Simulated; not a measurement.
Reaction (formal exchange of groups at the In–F bond): `[F][InH2]` + `CB(Cl)CF` → `C[B](Cl)[InH2]` + `FCF`

Program: an electronic-structure code. Geometries: PBE0-D4/def2-TZVP. ΔE: electronic, gas phase. CCSD(T)/CBS is the MP2 limit (def2-TZVPP, def2-QZVPP) plus CCSD(T) − MP2 in def2-TZVPP, frozen cores. This one scheme is used for every species. DFT in def2-TZVPP. HSE06 is defined as in plane-wave codes. Elements past krypton have def2 core potentials. For In outer-core shells are correlated without core-valence functions, which leaves a few kJ/mol of doubt a bond. One conformer a species, not always the lowest.

| level | ΔE (kJ/mol) | difference from CCSD(T)/CBS |
| --- | --- | --- |
| LDA (SPW92) | 132.4 | -14.8 |
| revPBE-D4 | 142.4 | -4.8 |
| r2SCAN-D4 | 148.6 | 1.4 |
| HSE06-D4 | 136.7 | -10.5 |
| ωB97X-V | 147.0 | -0.2 |
| ωB97M-V | 146.6 | -0.6 |
| B2PLYP | 148.3 | 1.1 |
| PBE | 139.6 | -7.6 |
| PBE0 | 137.8 | -9.4 |
| HSE06 | 137.2 | -10.0 |
| CAM-B3LYP | 151.7 | 4.5 |
| LC-ωPBE | 150.3 | 3.1 |
| HF/def2-SVP | 136.5 | -10.7 |
| SCS-MP2/def2-TZVPP | 142.4 | -4.8 |
| HF/CBS(def2) | 147.2 | 0.0 |
| MP2/CBS(def2) | 152.5 | 5.3 |
| CCSD(T)/CBS | 147.2 | 0 |

Largest T1 diagnostic among the species: 0.016.

Leaving LDA and LC-ωPBE aside and taking each functional with its dispersion term where it has one, the values, not all of them listed here, spread over 20.5 kJ/mol, from HSE06-D4 to B97M-V. LDA lies −7.2 kJ/mol from PBE without D4. At CCSD(T), def2-SVP lies −12.6 kJ/mol from the extrapolated value and def2-TZVPP −10.6 kJ/mol.

CCSD(T)/CBS has its own doubt, a few kJ/mol and more with outer-core shells, so smaller differences from it don't rank the levels.

Wall times of runs on species here (4 to 10 atoms): HSE06-D4/def2-TZVPP single point, 0.9 s on 2 threads; LC-wPBE/def2-TZVPP single point (2 runs), 1.9 to 3 s each on 2 to 4 threads; wB97M-V/def2-TZVPP single point (4 runs), 1.6 to 13 s each on 2 to 4 threads; CCSD(T)/def2-QZVPP single point (3 runs), 17 to 52 s each on 2 threads, plus one NVIDIA H100 GPU for one of the runs. They ran on AMD EPYC 7R13 or Intel Xeon Platinum 8488C (where recorded). Some hosts and some GPUs were shared, so the times are rough. The program was a development build.
